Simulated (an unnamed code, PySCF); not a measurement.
C2H5BO3, SMILES OB1OCCO1.

The structure is a stationary point at PBE0-D3(BJ)/def2-SVP. A frequency run showed that this geometry is not a minimum. One conformer was computed; it need not be the lowest.

Vertical ionisation energy (IE) and electron affinity (EA) in eV. Rows of orbital energies are one-electron estimates. Where ΔSCF, EOM or ADC give a negative EA the extra electron is unbound and the value depends on the basis.

```
level                                                                    IE     EA
--------------------------------------------------------------------  -----  -----
−ε(HOMO), −ε(LUMO), r2SCAN/def2-TZVP (PySCF)                           6.73  -0.43
−ε(HOMO), −ε(LUMO), PBE/def2-TZVP (PySCF)                              6.42   0.19
ΔSCF, PBE0/def2-TZVPD (unnamed code), final states of multiplicity 2 and 2  10.24  -0.76
ΔSCF, PBE/def2-TZVPD (unnamed code), final states of multiplicity 2 and 2     ___    ___
```

**Question.** Some entries are withheld; supply them. (The exact figures need the calculation; the answer reports its results.)

**Answer.** 
- ΔSCF, PBE/def2-TZVPD (unnamed code), final states of multiplicity 2 and 2, IE: 9.77
- ΔSCF, PBE/def2-TZVPD (unnamed code), final states of multiplicity 2 and 2, EA: -0.63

**Question.** What vertical singlet–triplet gap does ΔSCF give with PBE0/def2-TZVPD (unnamed code) and with PBE/def2-TZVPD (unnamed code)? (An estimate is asked for; the answer gives what the named calculation found.)

**Answer.** 6.70 and 6.04 eV (triplet above singlet where positive).
